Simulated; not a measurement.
`N=C(N)Br` and `N=C(N)N` differ in one atom or group.

PBE0-D4/def2-TZVP geometries, multiplicity 1. Each molecule was computed in one conformer, which needn't be the lowest.

Scalar relativity is left out up to krypton.

```json
{"property": "LUMO energy (ωB97M-V/def2-TZVPP) / eV", "`N=C(N)Br`": "1.73"}
{"property": "HOMO energy (PBE/def2-TZVPP) / eV", "`N=C(N)Br`": "-6.35"}
{"property": "zero-point energy (PBE0-D4/def2-TZVP) / kJ/mol", "`N=C(N)Br`": "126.5"}
{"property": "LUMO energy (PBE0/def2-TZVPP) / eV", "`N=C(N)Br`": "-0.11"}
{"property": "HOMO energy (B3LYP/def2-TZVPP) / eV", "`N=C(N)Br`": "-7.41"}
{"property": "LUMO energy (PBE/def2-TZVPP) / eV", "`N=C(N)Br`": "-1.10"}
```

Question: What does the change do to each property? (Best estimate.)

Answer: the program gave:
```csv
property,`N=C(N)N`,shift
LUMO energy (ωB97M-V/def2-TZVPP) / eV,2.11,0.38
HOMO energy (PBE/def2-TZVPP) / eV,-5.44,0.91
zero-point energy (PBE0-D4/def2-TZVP) / kJ/mol,200.7,74.2
LUMO energy (PBE0/def2-TZVPP) / eV,0.74,0.85
HOMO energy (B3LYP/def2-TZVPP) / eV,-6.56,0.85
LUMO energy (PBE/def2-TZVPP) / eV,-0.09,1.01
```

The zero-point energy changes by 74.2 kJ/mol with +6 modes.

B3LYP here is the variant with VWN-RPA as its local correlation; programs differ in this.

Spin–orbit coupling is left out; it splits and shifts lone-pair levels of the heavy atoms by tenths of an eV.

Positive LUMOs are unbound, so they and the gaps depend on the basis.

Wall times of runs on species here (7 to 9 atoms): PBE0-D4/def2-TZVPP single point (2 runs), 1.7 to 2.5 s each; B97M-V/def2-TZVPP single point (2 runs), 4.7 to 7.5 s each; wB97M-V/def2-TZVPP single point (2 runs), 6 to 9 s each; PBE0-D4/def2-TZVP relaxation (2 runs), 15 to 22 s each; PBE0-D4/def2-TZVP vibrational analysis (2 runs), 52 to 93 s each. They ran on 2 to 4 threads of Arm Neoverse V1 (where recorded). Some hosts were shared, and the program was a development build.
